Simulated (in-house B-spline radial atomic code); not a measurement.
Spin-orbit splittings of orbital energies (j = l + 1/2 less j = l - 1/2) and ratios of mean radii (lower j over upper j) along the 35-electron series, configuration [Ar] 3d10 4s2 4p5. Computed with a radial B-spline atomic code at the basis-set limit: Dirac-Hartree-Fock, average of the configuration, finite nuclei.

```csv
ion,Z,splitting of 3d (eV),radius ratio of 3d,splitting of 3p (eV),radius ratio of 3p,splitting of 4p (eV),radius ratio of 4p
Am60+,95,219.39,0.96061,1097.86,0.87993,369.98,0.91463
Cm61+,96,230.47,0.95973,1160.65,0.87678,392.12,0.91234
Bk62+,97,241.98,0.95884,1226.62,0.87355,415.4,0.91
Cf63+,98,?,?,?,?,?,?
Es64+,99,266.31,0.95702,1368.84,0.86687,465.66,0.90515
Fm65+,100,279.16,0.95609,1445.44,0.86341,492.76,0.90263
Md66+,101,?,?,?,?,?,?
No67+,102,?,?,?,?,?,?
Lr68+,103,320.58,0.95325,1699.67,0.85251,582.84,0.89469
Rf69+,104,335.38,0.95228,1793.3,0.84869,616.05,0.8919
```

Task: Fill in the row of Cf63+.

Result: splitting of 3d (eV): 253.92; radius ratio of 3d: 0.95794; splitting of 3p (eV): 1295.95; radius ratio of 3p: 0.87025; splitting of 4p (eV): 439.89; radius ratio of 4p: 0.90761.

Task: Fill in the row of Md66+.

Result: splitting of 3d (eV): 292.48; radius ratio of 3d: 0.95516; splitting of 3p (eV): 1525.98; radius ratio of 3p: 0.85986; splitting of 4p (eV): 521.28; radius ratio of 4p: 0.90005.

Task: Fill in the row of No67+.

Result: splitting of 3d (eV): 306.28; radius ratio of 3d: 0.95421; splitting of 3p (eV): 1610.67; radius ratio of 3p: 0.85623; splitting of 4p (eV): 551.28; radius ratio of 4p: 0.8974.

Task: With what power of Z does the column «splitting of 3p (eV)» change over this range?

Result: A fit of the logarithm of its size against log Z from Z = 95 to 104 has slope 5.42. An unscreened hydrogenic electron would give 4 at low Z; screening and relativity both raise the apparent power.

Cost: 10 timed runs behind this took 0.42 to 1 s of wall time each (median 0.67 s), on one thread (processor not recorded).
